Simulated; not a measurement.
Isolated molecules relaxed with PBE0-D4/def2-TZVP; ΔE leaves out vibrations. CCSD(T)/CBS adds triple-zeta CCSD(T) − MP2 to the extrapolated MP2 energy (def2 sets, frozen cores). This one scheme is used for every species. Functionals use def2-TZVPP. Each species was taken in one conformer, which may not be the lowest.

Consider the substitution at a C–C bond: `CCOBF` + H–F → `FBOCF` + CH₄.

`CCOBF`:

Z-matrix (Å, degrees):
```
C
C 1 1.508
H 1 1.092 2 110.9
H 1 1.093 2 110.1 3 -119.8
H 1 1.091 2 110.6 3 120.3
O 2 1.421 1 110.3 3 -63.4
H 2 1.093 1 110.7 3 178.4
H 2 1.095 1 110.9 3 58.6
B 6 1.338 2 121.8 1 112.9
F 9 1.326 6 117.7 2 -178.9
H 9 1.199 6 123.1 2 1.1
```

H–F:

Z-matrix (Å, degrees):
```
F
H 1 0.920
```

`FBOCF`:

Cartesian coordinates in Å:
```
F -0.738 -2.285 -0.846
B -0.069 -1.176 -0.606
O -0.701 -0.211 0.101
C -0.041 0.957 0.447
F 0.506 0.813 1.689
H 1.045 -1.043 -1.022
H 0.772 1.182 -0.252
H -0.775 1.763 0.489
```

CH₄:

Cartesian coordinates in Å:
```
C 0.000 0.000 0.000
H 0.794 0.745 -0.034
H 0.279 -0.796 0.690
H -0.149 -0.418 -0.995
H -0.923 0.469 0.339
```

CCSD(T)/CBS gives +26.0 kJ/mol.

(1) Another level gave +9.1 kJ/mol. Which?
A. PBE0-D4/def2-TZVPP
B. HF/def2-TZVPP
C. r2SCAN/def2-TZVPP
D. MP2/def2-TZVPP

Largest T1 diagnostic among the species: 0.013.

Results:

(1) C. r2SCAN 9.1, PBE0-D4 17.6, HF/def2-TZVPP 0.7, MP2/def2-TZVPP 27.4 kJ/mol.

At CCSD(T), def2-SVP lies −16.5 kJ/mol from the extrapolated value and def2-TZVPP −5.6 kJ/mol. In def2-TZVPP, CCSD(T) changes the Hartree–Fock value by +19.8 kJ/mol (the triples alone add +1.1 kJ/mol) and MP2 changes it by +26.7 kJ/mol.

CCSD(T)/CBS has its own doubt, a few kJ/mol and more with outer-core shells, so smaller differences from it don't rank the levels.

Wall-clock times of runs on species here (2 to 11 atoms): PBE0-D4/def2-TZVPP single point (4 runs), 0.15 to 4.8 s each; CCSD(T)/def2-SVP single point (4 runs), 0.15 to 7.5 s each; PBE0-D4/def2-TZVP relaxation (4 runs), 0.76 to 43 s each; PBE0-D4/def2-TZVP vibrational analysis (4 runs), 1.2 s to 2.9 min each; CCSD(T)/def2-TZVPP single point (4 runs), 0.25 s to 3.1 min each. They ran on 2 to 4 threads of Arm Neoverse N1 (where recorded). Some hosts were shared with other jobs. The program was a development build.
